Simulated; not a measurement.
Reaction (ligand exchange at the Si–S bond): `C[SiH2]SB(O)O` + `[NH2][AlH2]` → `C[SiH2][NH][AlH2]` + `OB(O)S`

Computed with an electronic-structure code on PBE0-D4/def2-TZVP structures; ΔE is electronic, products minus reactants. CCSD(T)/CBS is the MP2 limit (def2-TZVPP, def2-QZVPP) plus CCSD(T) − MP2 in def2-TZVPP, frozen cores. This one scheme is used for every species. Functionals use def2-TZVPP. Each species was taken in one conformer, which may not be the lowest.

`C[SiH2]SB(O)O`:

```xyz
13

C     1.430    0.783    1.224
Si   -0.339    0.245    1.444
S    -0.835   -1.473    0.246
B    -0.731   -0.759   -1.432
O    -0.360    0.539   -1.609
O    -1.022   -1.513   -2.531
H     1.601    1.099    0.194
H     2.113   -0.036    1.459
H     1.653    1.622    1.889
H    -1.285    1.349    1.150
H    -0.574   -0.234    2.832
H    -0.365    0.790   -2.537
H    -1.287   -2.412   -2.328
```

`[NH2][AlH2]`:

Cartesian coordinates in Å:
```
N 0.835 0.402 -0.145
Al -0.737 -0.355 0.128
H 0.998 1.396 -0.176
H 1.697 -0.097 -0.293
H -1.988 0.591 0.342
H -0.804 -1.937 0.144
```

`C[SiH2][NH][AlH2]`:

```xyz
12

C     0.407   -1.437    1.377
Si    0.064    0.320    0.844
N    -0.738    0.415   -0.686
Al   -0.183    1.151   -2.210
H     0.911   -1.452    2.347
H    -0.522   -2.005    1.475
H     1.043   -1.949    0.652
H    -0.747    0.979    1.910
H     1.341    1.070    0.694
H    -1.664    0.004   -0.703
H    -1.166    1.096   -3.451
H     1.254    1.808   -2.247
```

`OB(O)S`:

Cartesian coordinates in Å:
```
O -0.824 -0.808 0.342
B 0.252 -0.105 -0.116
O 1.320 -0.778 -0.613
S 0.403 1.718 -0.125
H -1.545 -0.277 0.680
H 1.189 -1.730 -0.585
H -0.795 1.982 0.418
```

CCSD(T)/CBS gives +14.4 kJ/mol.

Task: Another level gave +17.3 kJ/mol. Which?
A. B2PLYP/def2-TZVPP
B. HF/def2-TZVPP
C. r2SCAN/def2-TZVPP
D. PBE-D4/def2-TZVPP

Result: C. r2SCAN 17.3, B2PLYP 11.3, PBE-D4 22.2, HF/def2-TZVPP 2.8 kJ/mol.

Largest T1 diagnostic among the species: 0.012.

The D4 term adds +4.2 kJ/mol with B3LYP and +2.4 kJ/mol with PBE0; it sums over pairs of atoms, weighted by their polarisabilities, and B3LYP, whose exchange is more repulsive, gets the larger term. In def2-TZVPP, CCSD(T) changes the Hartree–Fock value by +8.4 kJ/mol (the triples alone add +2.2 kJ/mol) and MP2 changes it by +12.6 kJ/mol.

B3LYP here is the variant with VWN-RPA as its local correlation; programs differ in this.

CCSD(T)/CBS has its own doubt, a few kJ/mol and more with outer-core shells, so smaller differences from it don't rank the levels.

Wall times of runs on species here (6 to 13 atoms): PBE-D4/def2-TZVPP single point (4 runs), 1.7 to 3.8 s each on 2 to 4 threads, plus one NVIDIA H100 GPU for one of the runs; PBE0-D4/def2-TZVPP single point (4 runs), 1.5 to 3.9 s each on 2 to 4 threads, plus one NVIDIA H100 GPU for one of the runs; MP2/def2-QZVPP single point (3 runs), 5.5 to 47 s each on 2 to 4 threads, plus one NVIDIA H100 GPU for one of the runs; CCSD(T)/def2-TZVPP single point (4 runs), 8 s to 1.7 min each on 2 to 4 threads, plus one NVIDIA H100 GPU for one of the runs; PBE0-D4/def2-TZVP vibrational analysis (2 runs), 46 to 88 s each on 2 threads; CCSD(T)/def2-QZVPP single point, 77 s on 2 threads. They ran on AMD EPYC 7R13 or Arm Neoverse V1 (where recorded). Some hosts and some GPUs were shared, and the program was a development build.
